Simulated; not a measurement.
A set of 12 reactions (hydrogenolysis), with CCSD(T)/CBS values in kJ/mol:

```json
{"reaction": "`C[S][SnH2][S]C` + H₂ → `C[S][SnH3]` + CH₃SH", "ΔE": "50.5"}
{"reaction": "`O[SiH2]O[SiH2]S` + H₂ → `[SiH3]O[SiH2]S` + H₂O", "ΔE": "93.2"}
{"reaction": "`F[C]1=[C](F)[GeH2]1` + H₂ → `F[C]1=[CH][GeH2]1` + H–F", "ΔE": "-127.0"}
{"reaction": "`F[CH2][GeH2][Cl]` + H₂ → `F[CH2][GeH3]` + HCl", "ΔE": "52.7"}
{"reaction": "`C=C[C](=C)[AlH2]` + H₂ → `C=[CH][AlH2]` + `C=C`", "ΔE": "-26.9"}
{"reaction": "`CCCC(C)CCC` + H₂ → `CCCCCCC` + CH₄", "ΔE": "-64.3"}
{"reaction": "`[SiH3]C1=C[SiH2]O1` + H₂ → `C1=C[SiH2]O1` + SiH₄", "ΔE": "-18.6"}
{"reaction": "`CCCCC(C)C` + H₂ → `CCCC` + `CCC`", "ΔE": "-53.1"}
{"reaction": "`O[Si](O)(Cl)[SiH](F)Cl` + H₂ → `O[Si](O)(Cl)[SiH2]Cl` + H–F", "ΔE": "110.2"}
{"reaction": "`[SiH3]C[SiH]1CO1` + H₂ → `C[SiH]1CO1` + SiH₄", "ΔE": "-16.6"}
{"reaction": "`C#[C][SnH2][C]#C` + H₂ → `C#[C][SnH3]` + `C#C`", "ΔE": "1.3"}
{"reaction": "`N[SiH2][SiH2][SeH]` + H₂ → `N[SiH2][SiH3]` + H₂Se", "ΔE": "49.4"}
```

Computed with an electronic-structure code on PBE0-D4/def2-TZVP structures; ΔE is electronic, products minus reactants. CBS: MP2 limit from def2 TZ/QZ plus the TZ coupled-cluster correction, frozen cores. This one scheme is used for every species. DFT in def2-TZVPP. B3LYP here is the variant with VWN-RPA as its local correlation; programs differ in this. Elements past krypton have def2 core potentials. For Ge, Se, Sn outer-core shells are correlated without core-valence functions, which leaves a few kJ/mol of doubt a bond. Scalar relativity is left out up to krypton. One conformer a species, not always the lowest.

(1) Give the mean, mean absolute and largest difference (level minus CCSD(T)/CBS, kJ/mol) for: r2SCAN-D4, PBE0-D4, ωB97M-V, PBE, r2SCAN, PBE0, B3LYP, HF/def2-TZVPP, MP2/def2-TZVPP, SCS-MP2/def2-TZVPP, HF/def2-QZVPP, MP2/def2-QZVPP, HF/CBS(def2), MP2/CBS(def2). (Best estimate.)

The largest T1 diagnostic in the set is 0.014, for `C1=C[SiH2]O1` (customary mark 0.02).

CCSD(T)/CBS is a level of theory with its own doubt, and the functionals carry their triple-zeta basis error, so these figures describe this set and don't rank the functionals.

## Answers

(1) Computed: 
```json
{"level": "r2SCAN-D4", "mean": "2.8", "mean absolute": "6.0", "largest": "22.7"}
{"level": "PBE0-D4", "mean": "-1.6", "mean absolute": "5.3", "largest": "15.5"}
{"level": "ωB97M-V", "mean": "-1.3", "mean absolute": "5.2", "largest": "13.4"}
{"level": "PBE", "mean": "-4.5", "mean absolute": "9.4", "largest": "26.8"}
{"level": "r2SCAN", "mean": "0.9", "mean absolute": "7.0", "largest": "22.4"}
{"level": "PBE0", "mean": "-7.6", "mean absolute": "10.0", "largest": "-16.6"}
{"level": "B3LYP", "mean": "-11.0", "mean absolute": "14.5", "largest": "-25.0"}
{"level": "HF/def2-TZVPP", "mean": "-21.1", "mean absolute": "21.1", "largest": "-38.0"}
{"level": "MP2/def2-TZVPP", "mean": "4.2", "mean absolute": "4.4", "largest": "8.3"}
{"level": "SCS-MP2/def2-TZVPP", "mean": "-1.0", "mean absolute": "3.3", "largest": "-8.1"}
{"level": "HF/def2-QZVPP", "mean": "-20.9", "mean absolute": "21.3", "largest": "-37.9"}
{"level": "MP2/def2-QZVPP", "mean": "5.7", "mean absolute": "6.4", "largest": "9.0"}
{"level": "HF/CBS(def2)", "mean": "-20.9", "mean absolute": "21.3", "largest": "-37.9"}
{"level": "MP2/CBS(def2)", "mean": "6.6", "mean absolute": "7.7", "largest": "12.9"}
```

Wall-clock times of runs on species here (2 to 26 atoms): PBE0-D4/def2-TZVPP single point (35 runs), 0.05 to 7.5 s each on 2 to 6 threads, plus one NVIDIA H100 GPU for 6 of the runs; B97M-V/def2-TZVPP single point (27 runs), 0.15 to 16 s each on 2 to 6 threads, plus one NVIDIA H100 GPU for 3 of the runs; CCSD(T)/def2-QZVPP single point (12 runs), 0.15 to 20 s each on 2 to 4 threads, plus one NVIDIA H100 GPU for 3 of the runs; MP2/def2-QZVPP single point (23 runs), 3 to 32 s each on 2 to 6 threads, plus one NVIDIA H100 GPU for 7 of the runs; PBE0-D4/def2-TZVP relaxation (35 runs), 0.15 to 79 s each on 2 to 6 threads, plus one NVIDIA H100 GPU for 6 of the runs; PBE0-D4/def2-TZVP vibrational analysis (23 runs), 0.15 s to 5.7 min each on 2 to 4 threads. They ran on various AMD EPYC, Arm Neoverse and Intel Xeon processors (where recorded). Some hosts and some GPUs were shared, so the times are rough. The program was a development build.
